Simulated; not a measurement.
The numbers below are computed, except where a source is named.
Cm88+, 8 electrons, occupied as [He] 2s2 2p4.

Level of theory: Dirac Kohn-Sham, PBE, spin-unpolarised, spherical densities, finite nucleus; open shells fill j = l - 1/2 first; Fermi nuclear charge, rms radius 5.8153 fm (a radial shooting solver on a logarithmic mesh with Libxc functionals).

Energy parts (eV):
part                       energy
total                  -490765.21
kinetic                 673084.02
electron-nucleus      -1181468.25
Hartree                  22174.99
exchange-correlation     -4555.97

Orbitals (lengths in bohr, moments of r in powers of bohr; r(90%) holds 90 % of the orbital's charge):
| orbital | occ. | eigenvalue (eV) | <r> | r(90%) | <r^2> |
|---|---|---|---|---|---|
| 1s1/2 | 2 | -138949.1 | 0.01279 | 0.0238 | 0.0002311 |
| 2s1/2 | 2 | -34031.52 | 0.05183 | 0.0821 | 0.003248 |
| 2p1/2 | 2 | -33475.15 | 0.04154 | 0.0705 | 0.002194 |
| 2p3/2 | 2 | -28485.85 | 0.05178 | 0.0838 | 0.003254 |

The highest occupied level is 2p3/2 at -28486 eV. Summed over all electrons, <r^2> = 0.01785 bohr^2, which gives a Langevin (diamagnetic) susceptibility term of -0.0141 x 10^-6 cm^3/mol.

The run behind this took 0.03 s on one thread (processor not recorded).
